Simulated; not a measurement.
Consider the redistribution: `CO[Si](C)(O)Cl` + `C[CH2][InH2]` → `CO[SiH](O)Cl` + `C[CH](C)[InH2]`.

Program: an electronic-structure code. Geometries: PBE0-D4/def2-TZVP. ΔE: electronic, gas phase. CCSD(T)/CBS is the MP2 limit (def2-TZVPP, def2-QZVPP) plus CCSD(T) − MP2 in def2-TZVPP, frozen cores. Functionals use def2-TZVPP. def2 core potentials past Kr. For In outer-core shells are correlated without core-valence functions, which leaves a few kJ/mol of doubt a bond. Each species was taken in one conformer, which may not be the lowest.

```csv
level,ΔE (kcal/mol)
ωB97M-V,16.0
r2SCAN,16.0
HF/def2-TZVPP,15.1
HF/def2-QZVPP,15.0
```

(1) What does CCSD(T)/CBS give? (Estimate.)

Largest T1 diagnostic among the species: 0.012.

Answers

(1) The program gave: +14.3 kcal/mol. The listed levels differ from it by 1.7, 1.7, 0.8, 0.7 kcal/mol.

CCSD(T)/CBS has its own doubt, a few kJ/mol and more with outer-core shells, so smaller differences from it don't rank the levels.

Wall-clock times of runs on species here: PBE0-D4/def2-TZVP vibrational analysis (2 runs), 91 s to 10 min each. They ran on 2 to 4 threads (processor not recorded). Development build of the program.
